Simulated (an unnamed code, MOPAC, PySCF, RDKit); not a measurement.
Positional isomers: benzothiophene methyl+silyl. Isolated molecules, 0 K electronic values unless said otherwise. Strings in code marks are SMILES.

Quantity: electronic energy of isomers of C9H10SSi relative to `Cc1c([SiH3])sc2ccccc12`, in kcal/mol. The restricted reference of `Cc1c([SiH3])ccc2ccsc12`, `Cc1c([SiH3])ccc2sccc12`, `Cc1c([SiH3])sc2ccccc12`, `Cc1cc([SiH3])c2ccsc2c1`, `Cc1cc([SiH3])c2sccc2c1`, `Cc1cc([SiH3])cc2ccsc12`, `Cc1cc([SiH3])cc2sccc12`, `Cc1cc2c([SiH3])cccc2s1`, `Cc1cc2cc([SiH3])ccc2s1`, `Cc1cc2ccc([SiH3])cc2s1`, `Cc1cc2cccc([SiH3])c2s1`, `Cc1cc2sccc2cc1[SiH3]` and `Cc1ccc([SiH3])c2ccsc12` is unstable towards unrestricted orbitals. Semi-empirical values (MOPAC) are differences of heats of formation. Force-field values (RDKit) are differences of steric energies, which aren't made for comparing isomers with other bonds.

Level 1: frozen-core MP2/cc-pVDZ // B3LYP-D3(BJ)/def2-SVP (unnamed code)
Level 2: B3LYP/LANL2DZ // B3LYP-D3(BJ)/def2-SVP (PySCF)
Level 3: AM1 // B3LYP-D3(BJ)/def2-SVP (MOPAC)
Level 4: UFF, relaxed from the DFT geometry (RDKit)

```
species                   level 1  level 2  level 3  level 4
------------------------  -------  -------  -------  -------
`Cc1cc2ccc([SiH3])cc2s1`     2.42     1.32        ?    -2.13
`Cc1ccc([SiH3])c2ccsc12`     1.22     1.76     3.80     0.06
`Cc1c([SiH3])ccc2sccc12`     4.25     4.41     5.84     2.90
`Cc1cc([SiH3])cc2sccc12`     2.50     2.58        ?    -0.90
`Cc1cc([SiH3])c2sccc2c1`     2.69     2.69     2.06    -0.80
`Cc1cc2cccc([SiH3])c2s1`     1.61     1.20     2.12    -1.20
`Cc1cc([SiH3])c2ccsc2c1`     2.78     2.69     3.37        ?
`Cc1c([SiH3])ccc2ccsc12`        ?        ?     5.51     1.36
`Cc1cc2c([SiH3])cccc2s1`     1.79        ?        ?        ?
`Cc1cc2sccc2cc1[SiH3]`       3.51        ?     4.92     0.51
`Cc1cc2cc([SiH3])ccc2s1`        ?     1.39     2.18    -2.12
`Cc1cc([SiH3])cc2ccsc12`     1.93        ?        ?    -1.34
```

Task: Fill in the missing entries.

Result: 
- `Cc1cc2ccc([SiH3])cc2s1`, level 3: 2.23
- `Cc1cc([SiH3])cc2sccc12`, level 3: 2.54
- `Cc1cc([SiH3])c2ccsc2c1`, level 4: -0.39
- `Cc1c([SiH3])ccc2ccsc12`, level 1: 3.27
- `Cc1c([SiH3])ccc2ccsc12`, level 2: 3.46
- `Cc1cc2c([SiH3])cccc2s1`, level 2: 1.26
- `Cc1cc2c([SiH3])cccc2s1`, level 3: 3.52
- `Cc1cc2c([SiH3])cccc2s1`, level 4: -0.73
- `Cc1cc2sccc2cc1[SiH3]`, level 2: 3.41
- `Cc1cc2cc([SiH3])ccc2s1`, level 1: 2.53
- `Cc1cc([SiH3])cc2ccsc12`, level 2: 1.99
- `Cc1cc([SiH3])cc2ccsc12`, level 3: 2.56
